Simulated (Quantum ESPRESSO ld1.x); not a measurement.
Values are calculated unless marked as measured or tabulated.
The americium ion Am21+, configuration [Xe] 4f14 5d6 (the NIST ground configuration). Code: ld1.x of Quantum ESPRESSO 7.5. Model: scalar-relativistic Kohn-Sham, LDA (Slater exchange, VWN5 correlation), spin-polarised, spherical densities, point nucleus; open shells are filled with parallel spins first.

Radial electron density D(r) = 4 pi r^2 rho(r):

| r (bohr) | D(r) (e/bohr) | spin D(r) |
|---|---|---|
| 0.0005283 | 11.58 | -0.000122 |
| 0.0006052 | 13.87 | -0.000146 |
| 0.0006879 | 16.42 | -0.000172 |
| 0.0007881 | 19.58 | -0.000204 |
| 0.0009029 | 23.29 | -0.000241 |
| 0.001026 | 27.34 | -0.000282 |
| 0.001176 | 32.29 | -0.000330 |
| 0.001347 | 37.99 | -0.000386 |
| 0.001531 | 44.06 | -0.000444 |
| 0.001754 | 51.31 | -0.000511 |
| 0.002009 | 59.36 | -0.000585 |
| 0.002284 | 67.65 | -0.000658 |
| 0.002617 | 77.11 | -0.000739 |
| 0.002974 | 86.47 | -0.000815 |
| 0.003407 | 96.66 | -0.000892 |
| 0.003904 | 106.8 | -0.000963 |
| 0.004437 | 115.8 | -0.00102 |
| 0.005083 | 124.4 | -0.00106 |
| 0.005823 | 131.4 | -0.00108 |
| 0.006619 | 136.0 | -0.00107 |
| 0.007583 | 138.5 | -0.00102 |
| 0.008687 | 138.3 | -0.000897 |
| 0.009874 | 135.7 | -0.000659 |
| 0.01131 | 131.3 | -0.000148 |
| 0.01296 | 126.2 | 0.000903 |
| 0.01473 | 122.4 | 0.00288 |
| 0.01688 | 121.3 | 0.00700 |
| 0.01933 | 124.8 | 0.0150 |
| 0.02197 | 133.2 | 0.0288 |
| 0.02518 | 147.0 | 0.0547 |
| 0.02884 | 163.4 | 0.0992 |
| 0.03278 | 177.6 | 0.166 |
| 0.03756 | 187.1 | 0.275 |
| 0.04269 | 187.6 | 0.420 |
| 0.0489 | 179.0 | 0.624 |
| 0.05603 | 164.9 | 0.867 |
| 0.06368 | 153.0 | 1.10 |
| 0.07296 | 149.0 | 1.29 |
| 0.08359 | 156.8 | 1.34 |
| 0.095 | 170.5 | 1.19 |
| 0.1088 | 181.4 | 0.811 |
| 0.1247 | 177.8 | 0.330 |
| 0.1417 | 159.4 | 0.00800 |
| 0.1624 | 133.1 | 0.0875 |
| 0.186 | 115.0 | 0.740 |
| 0.2114 | 114.0 | 1.69 |
| 0.2422 | 124.7 | 2.49 |
| 0.2775 | 131.9 | 2.47 |
| 0.3154 | 123.9 | 1.59 |
| 0.3614 | 100.0 | 0.368 |
| 0.414 | 71.96 | 0.0211 |
| 0.4705 | 52.48 | 1.25 |
| 0.5391 | 42.09 | 3.92 |
| 0.6127 | 37.40 | 6.50 |
| 0.702 | 31.58 | 7.78 |
| 0.8042 | 22.84 | 6.98 |
| 0.914 | 13.91 | 4.94 |
| 1.047 | 6.531 | 2.65 |
| 1.2 | 2.363 | 1.07 |
| 1.364 | 0.6982 | 0.345 |
| 1.562 | 0.1400 | 0.0746 |
| 1.79 | 0.01959 | 0.0110 |
| 2.034 | 0.002117 | 0.00124 |
| 2.331 | 0.0001265 | 0.0000761 |

D(r) has 4 maxima, at r = 0.00802, 0.0404, 0.113, 0.278 bohr, and minima at 0.0163, 0.0712, 0.200 bohr, inside which lie 1.82, 10.77, 30.20 electrons.

The calculation behind this took 0.99 s of wall time on one thread (processor not recorded).
